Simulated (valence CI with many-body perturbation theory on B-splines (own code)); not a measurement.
Values are calculated unless marked as measured or tabulated.
# Energy levels of Cf XCIV

Method: relativistic CI+MBPT: three valence electrons over a frozen Dirac-Fock core [He], radial functions for each j: 11 s, 11 p, 10 d, 8 f, 5 g, 2 h, with the one-electron correlation potential Σ1, the two-electron term Σ2, the three-electron term Σ3, Breit, model QED; selected CI, second order for the rest, scaled by the run's own slope (own B-spline code, finite nucleus).

No measured spectrum was set against this ion. As an estimate, large intervals hold to a few tenths of a per cent, small ones and those within an open d or f shell to about a per cent.

Levels 181 to 197 of 197, with energies above the lowest level, (2s^2 2p1/2) J=1/2. "Leading %" is the weight of the configuration and term that name the level; weights of strongly mixed levels are sums over their largest components and can fall short, so below about 35 % the name and the second component can differ from the true leading terms, or belong to a minority configuration. In the jj column 3d3/2^4 stands for four electrons in 3d with j = 3/2.

```tsv
No.	Configuration	Term	J	E (Ry)	Leading %	g	Second component	Leading jj
181	2s2p5f	²F	7/2	2394.7	31	1.135	30 % 2s2p5f ⁴D	2s 2p1/2 5f7/2 (100 %)
182	2s2p5g	²H°	9/2	2394.7	42	0.960	30 % 2s2p5g ⁴H°	2s 2p1/2 5g7/2 (100 %)
183	2s2p5g	⁴H°	7/2	2394.7	32	0.902	31 % 2s2p5g ²G°	2s 2p1/2 5g7/2 (100 %)
184	2s2p5g	²F°	5/2	2394.7	43	0.775	42 % 2s2p5g ⁴G°	2s 2p1/2 5g7/2 (100 %)
185	2s2p5f	²D	5/2	2394.7	41	1.102	27 % 2s2p5f ²F	2s 2p1/2 5f7/2 (100 %)
186	2s2p5g	²H°	11/2	2396.4	43	1.127	30 % 2s2p5g ⁴H°	2s 2p1/2 5g9/2 (100 %)
187	2s2p5g	⁴F°	9/2	2396.4	32	1.107	31 % 2s2p5g ²G°	2s 2p1/2 5g9/2 (100 %)
188	2s2p5g	²F°	7/2	2396.4	42	1.071	26 % 2s2p5g ²G°	2s 2p1/2 5g9/2 (100 %)
189	2p²5p	²P°	3/2	2418.0	37	1.324	18 % 2p²5p ⁴D°	2p1/2^2 5p3/2 (99 %)
190	2p²5d	²D	3/2	2418.8	44	0.789	31 % 2p²5d ⁴F	2p1/2^2 5d3/2 (99 %)
191	2p²5d	²D	5/2	2425.3	38	1.191	17 % 2p²5d ⁴D	2p1/2^2 5d5/2 (99 %)
192	2p²5f	²F°	5/2	2425.6	43	0.847	28 % 2p²5f ⁴G°	2p1/2^2 5f5/2 (99 %)
193	2p²5f	²F°	7/2	2428.5	39	1.134	17 % 2p²5f ²G°	2p1/2^2 5f7/2 (99 %)
194	2p²5g	²G	7/2	2428.5	42	0.879	27 % 2p²5g ⁴H	2p1/2^2 5g7/2 (99 %)
195	2p²5g	²G	9/2	2430.2	39	1.102	17 % 2p²5g ⁴F	2p1/2^2 5g9/2 (99 %)
196	2p²3s	⁴P	5/2	2449.3	66	1.404	34 % 2p²3s ²D	2p3/2^2 3s (100 %)
197	2p²3s	²P	3/2	2450.6	55	1.126	34 % 2p²3s ²D	2p3/2^2 3s (100 %)
```

Timing: the calculation behind this needed 52 s on one thread of Intel Xeon 6975P-C (Granite Rapids). The host was shared with other jobs, which can slow a run.
